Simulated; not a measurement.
Total energies of Si4C6 from the program at PBE0-D4/def2-TZVP, gas phase (1 Eh = 27.2114 eV = 2625.5 kJ/mol). The reference geometry is relaxed at PBE-D4/def2-SVP.

Cartesian coordinates in Å:
```
Si -1.266 -2.071 2.125
Si 2.963 -1.277 0.242
Si 1.689 0.382 -0.783
Si -0.799 2.679 -2.046
C 0.256 1.443 -1.286
C -1.526 0.379 0.088
C -0.032 -1.259 1.080
C -1.361 -0.641 0.916
C 1.184 -0.910 0.443
C -1.109 1.275 -0.779
```

```
                 state   geometry  energy (Eh)
      charge 0 singlet  reference  -1385.69930
      charge 1 doublet  reference  -1385.43368
free Si atom (triplet)          –   -289.24943
 free C atom (triplet)          –    -37.80537
```

(1) Work out the vertical ionisation energy to the doublet.

(2) What is the binding energy per atom against free atoms?

(1) E(charge 1 doublet) − E(charge 0 singlet) = -1385.43368 − (-1385.69930) = 0.26562 Eh = 7.23 eV. For comparison, −ε of the highest occupied level is 5.84 eV at this level, 1.39 eV less.

(2) Atoms: 4 × (-289.24943) + 6 × (-37.80537) = -1383.82994 Eh. Binding: -1383.82994 − (-1385.69930) = 1.86936 Eh = 50.87 eV, or 5.09 eV for each of 10 atoms (no zero-point energy, no counterpoise term).

The restricted singlet is unstable towards broken spin symmetry in Hartree–Fock (as tested in another run); at PBE0-D4/def2-TZVP this wasn't settled. 

The structure comes from a short search, and lower isomers may exist.

Run times: of two timed runs behind this (PBE0-D4/def2-TZVP single point; inputs of 10 atoms), the shorter took 15 s of wall time and the longer 35 s, on 4 threads of Arm Neoverse V2. Launch command: `dft run in.yaml --threads 4 --pin off --events-out ev --progress --plain --max-ram 4787MiB`. The hosts were shared, so the times are rough. The program was a development build.
